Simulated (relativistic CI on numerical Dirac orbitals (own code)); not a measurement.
# Rf11+: computed level list

These numbers are calculated, not measured: Dirac-Coulomb-Breit CI, orbitals from a KLI potential per configuration, model QED (radiative potential, 1s self-energy scaled to tabulated hydrogen-like ionisation energies), unscaled Slater integrals (own radial code, finite nucleus).

CI space (outside the closed core [Xe] 4f14 5d10 6p6): 5f7.6s2, 5f9, 5f8.6s, 5f6.6s2.7s, 5f5.6s2.7s2, 5f7.7s2. Levels of other configurations are missing.

| No. | Configuration | Term | J | E (cm⁻¹) | % | Next component (%) |
| --- | --- | --- | --- | --- | --- | --- |
| 41 | 5f7.6s2 | 2P° | 3/2 | 86948.2 | 21 | 16 4D° |
| 42 | 5f7.6s2 | 4H° | 9/2 | 87467.9 | 24 | 20 6G° |
| 43 | 5f7.6s2 | 6F° | 3/2 | 88906.9 | 37 | 17 6G° |
| 44 | 5f7.6s2 | 4F° | 5/2 | 89290.2 | 22 | 14 6F° |
| 45 | 5f7.6s2 | 4G° | 7/2 | 90947.7 | 20 | 14 4H° |
| 46 | 5f7.6s2 | 4L° | 17/2 | 91016.2 | 32 | 28 4N° |
| 47 | 5f7.6s2 | 2I° | 11/2 | 91343.8 | 22 | 21 4I° |
| 48 | 5f7.6s2 | 4G° | 9/2 | 91766.8 | 19 | 19 6F° |
| 49 | 5f7.6s2 | 6H° | 15/2 | 92294.3 | 29 | 20 2K° |
| 50 | 5f7.6s2 | 6G° | 7/2 | 93747.8 | 24 | 20 4G° |
| 51 | 5f7.6s2 | 4K° | 15/2 | 93882.1 | 33 | 32 4I° |
| 52 | 5f7.6s2 | 4I° | 13/2 | 93990.4 | 26 | 24 4H° |
| 53 | 5f7.6s2 | 4H° | 11/2 | 94601.5 | 25 | 22 4G° |
| 54 | 5f7.6s2 | 2H° | 9/2 | 94882.9 | 23 | 21 4I° |
| 55 | 5f7.6s2 | 4D° | 3/2 | 95519.6 | 48 | 15 4F° |
| 56 | 5f7.6s2 | 4L° | 19/2 | 95666.6 | 41 | 18 4N° |
| 57 | 5f7.6s2 | 4I° | 13/2 | 96396.2 | 50 | 22 2I° |
| 58 | 5f7.6s2 | 4D° | 1/2 | 96481.7 | 80 | 12 2P° |
| 59 | 5f7.6s2 | 4G° | 9/2 | 96799.9 | 30 | 23 4H° |
| 60 | 5f7.6s2 | 2L° | 17/2 | 97005.3 | 26 | 24 4L° |
| 61 | 5f7.6s2 | 4L° | 13/2 | 97375.4 | 23 | 22 4K° |
| 62 | 5f7.6s2 | 2F° | 5/2 | 97503.4 | 19 | 15 6P° |
| 63 | 5f7.6s2 | 4G° | 7/2 | 97768.4 | 27 | 17 4D° |
| 64 | 5f7.6s2 | 4H° | 11/2 | 97823.3 | 24 | 20 4G° |
| 65 | 5f7.6s2 | 4G° | 5/2 | 100059.9 | 52 | 15 2F° |
| 66 | 5f7.6s2 | 4K° | 11/2 | 101346.4 | 28 | 14 2H° |
| 67 | 5f7.6s2 | 4L° | 19/2 | 101802.2 | 36 | 19 4N° |
| 68 | 5f7.6s2 | 4G° | 7/2 | 102250.9 | 34 | 20 2G° |
| 69 | 5f7.6s2 | 4L° | 17/2 | 102311.8 | 36 | 23 2L° |
| 70 | 5f7.6s2 | 2I° | 13/2 | 102816.2 | 30 | 17 4H° |

Energies count from the lowest computed level; ° marks odd parity.

The mean weight of the leading LS term, summed over parents, in these 30 levels is 31 %, and that of the leading jj configuration (from the same eigenvectors) 62 %, so jj coupling describes them better and the LS labels are nominal.

At this charge energies of transitions that change n are usually good to better than 1 %, and those within a shell (Δn = 0) to a few per cent. Terms inside the open d or f shell come out 10 to 20 % too wide with unscaled integrals. Levels and lines within the n = 5 or 6 shells can be off by up to 10 % or somewhat more, and those that change n by about 2 %, since core polarisation is missing.

LS names give the leading component of a level, which can be under half, so a name can repeat, a term be missing and a line seem to break the LS rules.

Time and hardware: the run behind this needed 2.5 s (wall time) on one thread (processor not recorded).
